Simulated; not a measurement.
C3H9BO3, charge +1, doublet, geometry from GFN2-xTB (a state made from the parent by changing its charge; the spin is typed, not shown lowest); CCSD/STO-3G.

Starting point, a job that works:

The program was given this input:
Input:
```yaml
crystal:
  periodic: [false, false, false]
  atoms:
    - {symbol: B, position_ang: [0.00567934, -0.00429445, 0.00143635]}
    - {symbol: O, position_ang: [0.81387960, 0.96705062, 0.51017150]}
    - {symbol: C, position_ang: [0.83120986, 2.30819714, 0.14169848]}
    - {symbol: H, position_ang: [0.66266147, 2.91315135, 1.04456416]}
    - {symbol: H, position_ang: [1.84844245, 2.55815838, -0.19393716]}
    - {symbol: H, position_ang: [0.09777583, 2.54491792, -0.62957265]}
    - {symbol: O, position_ang: [0.10173792, -1.28178914, 0.46415876]}
    - {symbol: C, position_ang: [0.97107655, -1.74423266, 1.44674937]}
    - {symbol: H, position_ang: [0.37109627, -2.20133857, 2.24727767]}
    - {symbol: H, position_ang: [1.56503160, -2.56514410, 1.01911883]}
    - {symbol: H, position_ang: [1.61702603, -0.96049626, 1.84334560]}
    - {symbol: O, position_ang: [-0.89861146, 0.30188995, -0.97023060]}
    - {symbol: C, position_ang: [-1.78464909, -0.57682729, -1.58448765]}
    - {symbol: H, position_ang: [-1.70271370, -1.59547004, -1.20438019]}
    - {symbol: H, position_ang: [-2.80373653, -0.18643051, -1.44793124]}
    - {symbol: H, position_ang: [-1.60112840, -0.54629458, -2.66856327]}
basis:
  gaussian:
    orbitals: STO-3G
total_charge: 1
magnetization: {spin_polarized: true, initial_magnetization: 1}
correlation: {method: ccsd}
```

It converges to -363.66629 Eh.

Edit:
```diff
 magnetization: {spin_polarized: true, initial_magnetization: 1}
-correlation: {method: ccsd}
+correlation: {method: ccsd, frozen_orbitals: {"B": 0}}
```

Predict the outcome of the edited job.

frozen_orbitals names only one element. The program stops before any SCF cycle: `Error: "frozen_orbitals" has no count for O`.

Edit:
```diff
 crystal:
-  periodic: [false, false, false]
   atoms:
```

Predict the outcome of the edited job.

periodic was left out. The program stops before any SCF cycle: `Error: YAML parse error: error: line 2 column 3: crystal: missing field 'lattice' (a structure is typed as 'lattice' and 'atoms', a molecule's as 'atoms' in Å alone, or read from a run's directory, 'checkpoint')`.

Edit:
```diff
   gaussian:
-    orbitals: STO-3G
+  orbitals: STO-3G
 total_charge: 1
```

What does the program do after this edit?

The block under gaussian lost its indent. The program stops before any SCF cycle: `Error: YAML parse error: error: line 21 column 11: 'gaussian:' is empty; name the basis at 'orbitals', or remove the key`.

Edit:
```diff
   gaussian:
-    orbitals: STO-3G
+    orbitals_basis: STO-3G
 total_charge: 1
```

What happens when this is run?

A key is misspelt. The program stops before any SCF cycle: `Error: YAML parse error: error: line 22 column 5: unknown field 'orbitals_basis', expected one of orbitals, fitting, final_grid, nuclear_model, ghost_atoms, point_charges, symmetry_tolerance_ang, pivot_positions_ang, initial_orbitals, maximum_overlap, occupati`.

Edit:
```diff
 correlation: {method: ccsd}
+accuracy: tight
```

What does the program do after this edit?

accuracy has a value that isn't offered. The program stops before any SCF cycle: `Error: YAML parse error: error: line 26 column 1: unknown variant 'tight', expected one of low, medium, high`.
